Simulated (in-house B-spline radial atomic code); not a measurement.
A calculation on neutral rutherfordium: its settings, and results tabulated from the run. Method: Dirac-Kohn-Sham LDA PW92, spherical fractional occupations, Fermi nucleus of rms radius 5.95324 fm. Calculated with an all-electron radial atomic-structure program (B-spline basis).

Command:
```bash
python run_scf.py task.json out
```
Settings (nuclear radius in fm, mass in u):
```
Z                104
configuration    [Rn] 5f14 6d2 7s2
hamiltonian      dirac
method           lda,pw
spin_polarised   False
nucleus          fermi
rms_radius       5.95324
atomic_mass      267.12179
speed_of_light   137.035999084
```

Output (hartree, bohr):
```
 radial grid: 76 intervals, B-splines of order 8, outer radius 50 bohr

 iter        energy (Eh)    residual
    1      -38689.754575    2.63e+00
    2      -38688.971074    3.82e-01
    3      -38693.062246    2.04e-01
    4      -38694.218776    6.65e-02
    5      -38693.828452    1.27e-01
    6      -38694.391995    1.92e-02
    7      -38694.405004    3.01e-03
    8      -38694.405441    4.91e-04
    9      -38694.405456    8.16e-05
   10      -38694.405457    1.80e-06
   11      -38694.405457    2.16e-07

 total energy                    -38694.40546
 kinetic                           51307.6509
 electron-nucleus                -103565.8075
 Hartree                           14150.7225
 exchange-correlation               -586.9714

 first-order corrections (not in the total)
   Gaunt                            66.4261
   retardation                      -6.8729
   frequency dependence             -1.7962
   self-energy                      59.2706
   Uehling                         -18.2451
   Wichmann-Kroll                    1.0963
   recoil                            0.0416

 orbital      occ     eigenvalue          <r>       <r^2>       <1/r>       r_max    small
 1s1/2      2.000     -5770.0018    0.0112549 0.000181639     155.645    0.006364  1.71e-01
 2s1/2      2.000     -1132.0554      0.04628  0.00261551     40.6457      0.0398  4.13e-02
 2p1/2      2.000     -1098.9706    0.0366337  0.00173692     40.8472     0.02713  4.17e-02
 2p3/2      4.000      -834.9643    0.0486406  0.00288848     26.3064     0.03778  3.32e-02
 3s1/2      2.000      -296.5087     0.121477   0.0170707     14.5155      0.1134  1.44e-02
 3p1/2      2.000      -280.7517     0.113037   0.0150728     14.4786      0.1039  1.44e-02
 3p3/2      4.000      -218.0175      0.13447   0.0210647     10.6057      0.1247  1.19e-02
 3d3/2      4.000      -193.1688      0.11507     0.01555     10.5124     0.09486  1.18e-02
 3d5/2      6.000      -181.5049     0.121129   0.0171029      9.8468      0.1002  1.12e-02
 4s1/2      2.000       -80.7367     0.261415   0.0773696     6.22046      0.2511  5.48e-03
 4p1/2      2.000       -73.2546     0.257597   0.0757746     6.12604      0.2457  5.40e-03
 4p3/2      4.000       -55.9187     0.297924    0.100862     4.79822      0.2847  4.41e-03
 4d3/2      4.000       -44.1281     0.290492   0.0972064     4.63066      0.2709  4.19e-03
 4d5/2      6.000       -41.1277     0.301755    0.104651     4.39424      0.2814  3.98e-03
 5s1/2      2.000       -19.1255     0.525667    0.309364     2.85055      0.5063  1.97e-03
 5p1/2      2.000       -15.9360     0.538523     0.32616     2.74242      0.5141  1.87e-03
 5p3/2      4.000       -11.2607     0.622225    0.434974     2.22534      0.5905  1.48e-03
 4f5/2      6.000       -25.5795     0.282688   0.0926256     4.16755      0.2327  3.63e-03
 4f7/2      8.000       -24.7267     0.288006    0.095988     4.07915      0.2372  3.54e-03
 5d3/2      4.000        -6.5967     0.672884    0.514397     2.00892      0.6195  1.25e-03
 5d5/2      6.000        -5.9142     0.700746    0.557848     1.91052      0.6429  1.16e-03
 6s1/2      2.000        -2.8212       1.1447     1.46484      1.1912       1.049  4.92e-04
 6p1/2      2.000        -1.8270      1.26075     1.78922     1.06777       1.125  4.03e-04
 6p3/2      4.000        -1.0743      1.54215      2.6876    0.840144       1.345  2.67e-04
 5f5/2      6.000        -0.6937     0.930377       1.044     1.42682      0.7356  6.92e-04
 5f7/2      8.000        -0.5838     0.961353     1.12046     1.38207      0.7515  6.56e-04
 6d3/2      0.800        -0.1078      2.63016     8.47178    0.501591       1.869  9.12e-05
 6d5/2      1.200        -0.0749      2.94621     10.7635    0.449939       2.028  7.26e-05
 7s1/2      2.000        -0.2212      3.26882     12.1414    0.385853       2.752  5.44e-05
```

Time taken, with all properties: 4 s on 1 thread of Intel(R) Xeon(R) 6975P-C, on a shared host.

For the Dirac Hamiltonian the kinetic term is c α·p + (β - 1)c².
